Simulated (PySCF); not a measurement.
Two-dimensional NMR puzzle

Compound of formula C$_{10}$H$_{9}$F. Correlations simulated from computed shifts and the bond graph:

HSQC (one-bond C–H):
```csv
δH,δC
7.48,132.7
7.38,132.9
7.37,131.9
7.25,131.5
6.36,112.3
2.98,33.3
2.60,29.2
```

COSY cross peaks (H two or three bonds apart, from the bond graph; peaks can be absent where the dihedral angle is near 90°):
```csv
δH,δH
7.48,7.37
7.48,7.25
7.38,7.37
2.98,2.60
```

HMBC (two and three bonds, from the bond graph):
```csv
δH,δC
7.48,"138.5, 132.9, 131.9, 131.5"
7.38,"138.5, 136.9, 132.7, 131.9, 33.3"
7.37,"136.9, 132.9, 132.7, 131.5"
7.25,"138.5, 136.9, 132.7, 131.9, 112.3"
6.36,"175.3, 138.5, 136.9, 131.5, 29.2"
2.98,"175.3, 138.5, 136.9, 132.9, 29.2"
2.60,"175.3, 136.9, 112.3, 33.3"
```

Carbons without hydrogens: δ 175.3, 138.5, 136.9.

- structure optimised with GFN2-xTB
- shielding tensors at PBE0/pcSseg-1 (GIAO)
- run in PySCF
- no solvent model, one averaged value for each set of equivalent atoms, non-relativistic, one conformer

Referencing at the same level of theory: TMS for 1H (σ = 31.72 ppm) and 13C (σ = 186.93 ppm).

Exchangeable hydrogens are left out of these lists.

Problem. Assemble the structure.

Solution. `InChI=1S/C10H9F/c11-10-6-5-8-3-1-2-4-9(8)7-10/h1-4,7H,5-6H2`.

Atom-mapped SMILES (the numbers label the heavy atoms): `[F:1][C:2]1=[CH:3][c:4]2[cH:5][cH:6][cH:7][cH:8][c:9]2[CH2:10][CH2:11]1`. Hydrogens are named by the atom that carries them.

δC 175.3 is C2, a fully substituted alkene carbon. δC 138.5 is C4, a substituted aromatic carbon. δC 136.9 is C9, a substituted aromatic carbon. δC 132.9 is C8, an aromatic CH (δH 7.38). δC 132.7 is C6, an aromatic CH (δH 7.48). δC 131.9 is C7, an aromatic CH (δH 7.37). δC 131.5 is C5, an aromatic CH (δH 7.25). δC 112.3 is C3, an alkene CH (δH 6.36). δC 33.3 is C10, an sp3 CH2 on an aromatic ring (δH 2.98). δC 29.2 is C11, an allylic sp3 CH2 (δH 2.60). HMBC from δH 7.48 reaches the proton-free carbon C4. HMBC from δH 7.38 reaches the proton-free carbons C4, C9. HMBC from δH 7.37 reaches the proton-free carbon C9. HMBC from δH 7.25 reaches the proton-free carbons C4, C9. COSY links 7.48–7.37, 7.48–7.25, 7.38–7.37, 2.98–2.60.

This is the structure that produced the data.

Shifts are as computed. Against solution values, carbons near 30 ppm lie about +3 ppm off and those near 130 ppm about +5 ppm. Of 1211 compounds with measured shifts, 218 miss one by over three times the rms of a fit or turn the order of signals round; such compounds aren't used in these exercises.

Time and hardware: the PBE0/pcSseg-1 NMR shielding run behind this (20 atoms in its input) took 58 s of wall time on one thread (processor not recorded).
